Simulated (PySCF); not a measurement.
Spectrum to structure. Computed with PySCF 2.14.0, density-fitted response routines, TDDFT B3LYP/def2-SVPD, vertical, gas phase, core orbitals frozen in the response. Geometries: GFN2-xTB, one conformer each.

```json
{"state": "S1", "λ (nm)": "536.2", "f": "0.0035"}
{"state": "S2", "λ (nm)": "362.6", "f": "0.0030"}
{"state": "S3", "λ (nm)": "292.4", "f": "0.0014"}
{"state": "S4", "λ (nm)": "260.1", "f": "0.0036"}
{"state": "S5", "λ (nm)": "245.0", "f": "0.018"}
{"state": "S6", "λ (nm)": "233.6", "f": "0.0094"}
{"state": "S7", "λ (nm)": "227.8", "f": "0.031"}
{"state": "S8", "λ (nm)": "221.5", "f": "0.015"}
```

Triplets computed (Tamm–Dancoff): 1.77, 3.34, 3.65 eV.

Task: Which structure fits?
A. `O=C(C[SiH2]O)O[SiH3]`
B. `O=C([SiH3])OCO[SiH3]`
C. `CC(C(=O)[SiH2][SiH2]P)=O`

Result: C. Its S1, at 2.31 eV, is the lowest among the candidates; the nearest of the others has S1 at 4.98 eV. S1 is HOMO→LUMO (98%). Löwdin shares by element: HOMO oxygen 48%, carbon 14% or more, silicon 12% or more (atoms not listed hold the other 25%); LUMO oxygen 43%, carbon 43% or more. At the same level the other candidates give, for their lowest levels:
- `O=C(C[SiH2]O)O[SiH3]`: 214 nm (f 0.007); 184 nm (f 0.006); 176 nm (f 0.023); 172 nm (f 0.203); 167 nm (f 0.010); T1 5.33 eV; HOMO -8.25, LUMO -0.80 eV
- `O=C([SiH3])OCO[SiH3]`: 249 nm (f 0.003); 201 nm (f 0.000); 192 nm (f 0.008); 179 nm (f 0.002); 171 nm (f 0.059); T1 4.34 eV; HOMO -7.84, LUMO -1.30 eV

The values belong to the conformer `[CH3:1][C:2](=[O:3])[C:4](=[O:5])[SiH2:6][SiH2:7][PH2:8]`: C1–C2–C4–O5 47°, C2–C4–Si6–Si7 -59°, C4–Si6–Si7–P8 -33°, H–P8–Si7–Si6 -61°, H–P8–Si7–Si6 32°.

Cost: 3 timed runs behind this (TDDFT B3LYP/def2-SVPD; inputs of 15 to 17 atoms) took 74 s to 1.7 min of wall time each, on one thread of Arm Neoverse N1 or Arm Neoverse V1. The hosts were shared with other jobs, which can slow a run.
